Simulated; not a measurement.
Isolated molecules relaxed with PBE0-D4/def2-TZVP; ΔE leaves out vibrations. CCSD(T)/CBS adds triple-zeta CCSD(T) − MP2 to the extrapolated MP2 energy (def2 sets, frozen cores). This one scheme is used for every species. Functionals use def2-TZVPP. B3LYP here is the variant with VWN-RPA as its local correlation; programs differ in this. One conformer a species, not always the lowest.

Consider the formal hydrolysis of a C–N bond: `NC1=C[SiH]1Cl` + H₂O → `OC1=C[SiH]1Cl` + NH₃.

Question: Is it downhill or uphill in electronic energy at CCSD(T)/CBS, and by how much? (Estimate.)

Answer: Computed: Uphill: ΔE = +7.9 kcal/mol.

Question: What do these levels give: PBE-D4, r2SCAN-D4, PBE0-D4, ωB97X-V, B2PLYP, r2SCAN, B3LYP, MP2/def2-TZVPP, SCS-MP2/def2-TZVPP, CCSD/def2-TZVPP, SCS-MP2/def2-QZVPP, HF/CBS(def2)? (Best estimate.)

Answer: The calculation gave: PBE-D4 7.6, r2SCAN-D4 7.4, PBE0-D4 8.2, ωB97X-V 7.1, B2PLYP 7.3, r2SCAN 7.3, B3LYP 7.1, MP2/def2-TZVPP 8.2, SCS-MP2/def2-TZVPP 7.3, CCSD/def2-TZVPP 7.0, SCS-MP2/def2-QZVPP 7.9, HF/CBS(def2) 6.8 kcal/mol.

Largest T1 diagnostic among the species: 0.012.

Wall times of runs on species here (3 to 9 atoms): PBE0-D4/def2-TZVPP single point (4 runs), 0.2 to 4.4 s each; CCSD(T)/def2-TZVPP single point (4 runs), 0.3 s to 2.1 min each. They ran on 2 to 4 threads of various AMD EPYC, Arm Neoverse and Intel Xeon processors (where recorded). Some hosts were shared with other jobs. The program was a development build.
